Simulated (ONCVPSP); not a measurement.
## Np (Z = 93) ONCV: all-electron and pseudo phase curves

| Quantity | Value |
| --- | --- |
| Element | Np (Z = 93) |
| Generator | ONCVPSP 4.0.1 |
| Type | optimised norm-conserving Vanderbilt (ONCV) |
| Functional | LDA (Perdew-Wang 92) |
| Relativity | scalar-relativistic |
| Frozen core | [Xe] 4f14 5d10 |
| Valence charge | 15 |
| Reference configuration | 5f3.5 6s2 6p6 6d1.5 7s2 |
| Partial waves | 6s+7s: rc 2.75 bohr, ncon 4, nbas 7, qcut 5.4 1/bohr, 2 projectors; 6p: rc 2.00 bohr, ncon 4, nbas 8, qcut 4.6 1/bohr, 2 projectors, debl 0.8 Ha; 6d: rc 3.30 bohr, ncon 4, nbas 8, qcut 5.1 1/bohr, 3 projectors, debl 0.8 Ha; 5f: rc 1.35 bohr, ncon 5, nbas 8, qcut 8.1 1/bohr, 1 projector |
| Local potential | polynomial inside 1.25 bohr (lpopt 5, dvloc0 2 Ha) |
| Core correction | none |

In the p channel the program set the typed energies aside and used -0.927, 0.250 Ha.

The phase is arctan(r·R′/R) of the radial function R(r), unwrapped; energies in Ha, scanned from -3 to 5 Ha. A pole is an energy at which the radial function vanishes at the test radius. The pseudo phase is shifted by a multiple of π to meet the all-electron one at the reference energy, and phase errors are pseudo minus all-electron; the curves can meet again beyond the range given. Levels narrower than the energy grid can be missing from the lists of poles.

For each channel, where are the poles, and over which energies does the pseudopotential scatter like the atom?

| channel | radius (bohr) | reference energy (Ha) | poles, all-electron | poles, pseudo | unbroken range about the reference energy with phases within 0.05 rad | phase error 1 Ha above the reference energy (rad) |
| --- | --- | --- | --- | --- | --- | --- |
| s | 2.79 | -0.17 | -1.85, 1.62 | -1.85, 1.60 | below 2.9 | -0.001 |
| p | 2.03 | -0.93 | 0.25 | 0.25, 1.69 | below 1.6 | -0.000 |
| d | 3.34 | -0.10 | 0.20, 2.50 | 0.20, 2.50, 4.82 | below 3.7 | +0.000 |
| f | 1.37 | -0.22 | 1.79 | 1.84 | below 4.3 | +0.002 |

Note: ghosts flagged at negative energy: s at -99.9 eV; GHOST(+) flagged for p at 45.5 eV, d at 136.5 eV. A true bound ghost makes a file unfit for plane-wave use.

Phases in the s channel:

| E (Ha) | all-electron | pseudo |
| --- | --- | --- |
| -2.98 | 1.363 | 1.364 |
| -2.54 | 1.322 | 1.322 |
| -2.10 | 1.140 | 1.140 |
| -1.66 | -1.748 | -1.748 |
| -1.22 | -1.879 | -1.879 |
| -0.78 | -2.056 | -2.056 |
| -0.34 | -2.617 | -2.617 |
| 0.10 | -3.980 | -3.980 |
| 0.54 | -4.448 | -4.448 |
| 0.98 | -4.601 | -4.602 |
| 1.42 | -4.683 | -4.685 |
| 1.86 | -4.744 | -4.748 |
| 2.30 | -4.804 | -4.814 |
| 2.74 | -4.888 | -4.919 |
| 3.18 | -5.075 | -5.260 |
| 3.62 | -6.048 | -7.142 |
| 4.06 | -7.413 | -7.633 |
| 4.50 | -7.649 | -7.750 |
| 4.94 | -7.735 | -7.810 |

The phases are scanned on a grid, which can step over a narrow ghost, so a range of agreement may be shorter than given.

Cost: the ONCVPSP run behind this took 7.9 s of wall time on one thread (processor not recorded).
